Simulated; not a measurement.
fac-V(acnac)3 (C₁₅H₂₄N₃O₃V). Charge 0, multiplicity 3. Geometry PBE-D4/def2-SVP; atoms count from 1.

```xyz
46

V    -0.027    0.280   -0.035
O     0.620    1.324    1.500
C     0.024    1.555    2.624
C     0.932    1.967    3.758
C    -1.363    1.475    2.813
C    -2.293    1.242    1.753
C    -3.755    1.529    2.017
N    -1.898    0.844    0.554
H     0.385    2.156    4.700
H     1.692    1.175    3.927
H     1.491    2.882    3.471
H    -1.767    1.742    3.799
H    -4.064    1.147    3.011
H    -4.408    1.072    1.247
H    -3.941    2.624    2.022
H    -2.655    0.822   -0.141
O     1.793   -0.302   -0.502
C     2.444   -1.369   -0.193
C     3.837   -1.469   -0.772
C     1.938   -2.398    0.627
C     0.660   -2.382    1.238
C     0.262   -3.532    2.139
N    -0.211   -1.387    1.057
H     4.352   -2.407   -0.494
H     3.784   -1.394   -1.878
H     4.443   -0.605   -0.427
H     2.587   -3.262    0.827
H     1.065   -4.287    2.234
H    -0.647   -4.040    1.751
H     0.016   -3.159    3.157
H    -1.084   -1.511    1.588
O     0.148    1.823   -1.292
C     0.253    1.851   -2.567
C     0.732    3.157   -3.161
C    -0.091    0.770   -3.411
C    -0.670   -0.431   -2.939
C    -1.163   -1.450   -3.944
N    -0.817   -0.697   -1.641
H     0.751    3.146   -4.267
H     0.079    3.984   -2.814
H     1.751    3.380   -2.782
H     0.001    0.908   -4.496
H    -0.969   -1.139   -4.987
H    -2.256   -1.612   -3.830
H    -0.669   -2.430   -3.774
H    -1.290   -1.592   -1.466
```

Single mean-field runs in def2-TZVP are fitted with def2-universal-jkfit.

(1) Estimate the Mulliken populations of the heavy atoms from the PBE0/def2-TZVP orbitals of the program.

(2) Where does the spin sit?

(3) And the Mayer bond orders between heavy atoms (over 0.3)?

Results:

(1) 
```tsv
atom	charge (e)	spin (α − β)	d electrons
V1	0.58	2.13	3.35
O2	-0.40	-0.02	–
C3	0.43	0.03	–
C4	-0.39	0.00	–
C5	-0.42	-0.01	–
C6	0.22	0.05	–
C7	-0.40	0.00	–
N8	-0.34	-0.10	–
O17	-0.39	-0.03	–
C18	0.41	0.04	–
C19	-0.39	0.00	–
C20	-0.44	-0.02	–
C21	0.27	0.06	–
C22	-0.42	0.00	–
N23	-0.38	-0.09	–
O32	-0.38	-0.03	–
C33	0.40	0.02	–
C34	-0.39	0.00	–
C35	-0.41	0.00	–
C36	0.28	0.02	–
C37	-0.42	0.00	–
N38	-0.40	-0.05	–
```
Mulliken values depend strongly on the basis.

(2) Summed by element: V 2.13, O -0.09, C 0.16, N -0.24, H 0.04, of 2 unpaired in all. Largest on single atoms: V1 2.13, N8 -0.10, N23 -0.09.

(3) V1–O2 0.67 (1.97 Å); V1–N8 0.55 (2.04 Å); V1–O17 0.62 (1.97 Å); V1–N23 0.61 (2.00 Å); V1–O32 0.59 (2.00 Å); V1–N38 0.59 (2.04 Å); O2–C3 1.31 (1.29 Å); C3–C4 0.97 (1.51 Å); C3–C5 1.44 (1.40 Å); C5–C6 1.28 (1.43 Å); C6–C7 0.95 (1.51 Å); C6–N8 1.58 (1.32 Å); O17–C18 1.35 (1.29 Å); C18–C19 0.96 (1.51 Å); C18–C20 1.42 (1.41 Å); C20–C21 1.38 (1.42 Å); C21–C22 0.94 (1.51 Å); C21–N23 1.48 (1.34 Å); O32–C33 1.39 (1.28 Å); C33–C34 0.97 (1.51 Å); C33–C35 1.40 (1.41 Å); C35–C36 1.39 (1.41 Å); C36–C37 0.94 (1.51 Å); C36–N38 1.48 (1.33 Å).
